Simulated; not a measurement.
Kinetic energies: the exact non-interacting value of the Kohn-Sham orbitals and orbital-free approximations, in hartree. Species: Rf3+ [Rn] 5f14 7s1; Eu [Xe] 4f7 6s2; Ba2+ [Xe]. Calculated with a radial shooting solver on a logarithmic mesh with Libxc functionals: non-relativistic Kohn-Sham, exchange-only LDA, spin-polarised, spherical densities, point nucleus. Every spin shell is full or empty, so the densities are truly spherical. Functionals are evaluated on that one density, not self-consistently.

functional	Rf3+	Eu	Ba2+
exact	34317.3	10413.8	7874.24
Thomas-Fermi	32866	9891.2	7468.3
von Weizsacker	11113	4005.8	3151.5
TF + vW	43979	13897	10620
TF + vW/5	35088	10692	8098.6
revAPBEK	34377	10433	7893.4
Thakkar	34028	10337	7823.2
Pearson	34057	10316	7801.7
LKT	39265	12231	9316.7
PG1	38164	11834	9004.5
DePristo-Kress	34250	10392	7862.7
Ernzerhof	34163	10361	7838.9

Time and hardware: 3 timed runs behind this took 0.29 to 0.49 s of wall time each, on one thread (processor not recorded).
